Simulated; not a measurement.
Reactions of C₃H₆O₂Si, SMILES `C=C=C(O)[SiH2]O`.

Gas-phase electronic energies from the program, PBE0-D4/def2-TZVP geometries. CBS: MP2 limit from def2 TZ/QZ plus the TZ coupled-cluster correction, frozen cores. This one scheme is used for every species. Functionals use def2-TZVPP. For Ge outer-core shells are correlated without core-valence functions, which leaves a few kJ/mol of doubt a bond. Scalar relativity is left out up to krypton. One conformer a species, not always the lowest.

| reaction | PBE-D4 (kJ/mol) |
| --- | --- |
| `C=C=C(O)[SiH2]O` → `C=C=CO` + `O[SiH]` | 190 |
| `C=C=C(O)[SiH2]O` → `C=C1C[SiH](O)O1` | -199 |
| `C=C=C(O)[SiH2]O` + `CO[SiH2]N` → `CO[SiH2]N[SiH2]O` + `C=C=CO` | -56 |
| `C=C=C(O)[SiH2]O` + H₂ → `C=C=C(O)[SiH3]` + H₂O | 68 |
| `C=C=C(O)[SiH2]O` + `[NH2][GeH2][OH]` → `O[SiH2][NH][GeH2][OH]` + `C=C=CO` | -69 |
| `C=C=C(O)[SiH2]O` + HCl → `C=C=C(O)Cl` + `O[SiH3]` | 72 |
| `C=C=C(O)[SiH2]O` + H₂S → `C=C=C(O)[SiH2]S` + H₂O | 22 |
| `C=C=C(O)[SiH2]O` + `F[SiH3]` → `O[SiH2][SiH3]` + `C=C=C(O)F` | 188 |
| `C=C=C(O)[SiH2]O` + `NC(O)(F)F` → `NC(O)(F)[SiH2]O` + `C=C=C(O)F` | 79 |
| `C=C=C(O)[SiH2]O` + `F[SiH2][GeH3]` → `O[SiH2][SiH2][GeH3]` + `C=C=C(O)F` | 175 |

**Question.** Give the CCSD(T)/CBS values in the same order. (Estimate.)

**Answer.** The program gave: 196, -212, -64, 72, -78, 82, 31, 228, 92, 211 kJ/mol.

Largest T1 diagnostic: 0.016, for `O[SiH]`.

Wall times of runs on species here (2 to 15 atoms): PBE-D4/def2-TZVPP single point (23 runs), 0.1 to 6 s each on 2 to 4 threads, plus one NVIDIA H100 GPU for 2 of the runs; PBE0-D4/def2-TZVP vibrational analysis (14 runs), 0.15 s to 2.3 min each on 2 to 4 threads. They ran on various AMD EPYC, Arm Neoverse and Intel Xeon processors (where recorded). Some hosts and some GPUs were shared, so the times are rough. The program was a development build.
